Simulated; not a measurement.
Reaction (redistribution): `B[O][AlH][BH2]` + `[CH3][GaH][CH2]O` → `B[CH2][GaH][CH3]` + `B[O][AlH][OH]`

Calculated with an electronic-structure code (gas phase, PBE0-D4/def2-TZVP geometries, no zero-point term in ΔE). CCSD(T)/CBS is the MP2 limit (def2-TZVPP, def2-QZVPP) plus CCSD(T) − MP2 in def2-TZVPP, frozen cores. Functionals use def2-TZVPP. For Ga outer-core shells are correlated without core-valence functions, which leaves a few kJ/mol of doubt a bond. Scalar relativity is left out up to krypton. One conformer a species, not always the lowest.

CCSD(T)/CBS gives -335.8 kJ/mol.

(1) Another level gave -332.1 kJ/mol. Which?
A. PBE/def2-TZVPP
B. PBE0/def2-TZVPP
C. CCSD/def2-TZVPP
D. SCS-MP2/def2-TZVPP

Largest T1 diagnostic among the species: 0.014.

Answers

(1) C. CCSD/def2-TZVPP -332.1, PBE0 -322.7, PBE -317.4, SCS-MP2/def2-TZVPP -342.3 kJ/mol.

In def2-TZVPP, CCSD(T) changes the Hartree–Fock value by −10.3 kJ/mol (the triples alone add −2.2 kJ/mol) and MP2 changes it by −30.3 kJ/mol. From PBE to PBE0 (25 % exact exchange), in def2-TZVPP and without D4, ΔE moves by −5.3 kJ/mol. The D4 term adds −3.1 kJ/mol with B3LYP and −1.6 kJ/mol with PBE0; it sums over pairs of atoms, weighted by their polarisabilities, and B3LYP, whose exchange is more repulsive, gets the larger term.

B3LYP here is the variant with VWN-RPA as its local correlation; programs differ in this.

CCSD(T)/CBS has its own doubt, a few kJ/mol and more with outer-core shells, so smaller differences from it don't rank the levels.

Wall times of runs on species here (8 to 12 atoms): PBE0-D4/def2-TZVPP single point (4 runs), 2.1 to 4.5 s each; MP2/def2-QZVPP single point (4 runs), 13 to 35 s each; PBE0-D4/def2-TZVP relaxation (4 runs), 16 s to 4.6 min each; CCSD(T)/def2-TZVPP single point (4 runs), 41 s to 4.2 min each; PBE0-D4/def2-TZVP vibrational analysis (3 runs), 81 s to 3.7 min each. They ran on 2 to 4 threads of various Arm Neoverse and Intel Xeon processors. The hosts were shared, and the program was a development build.
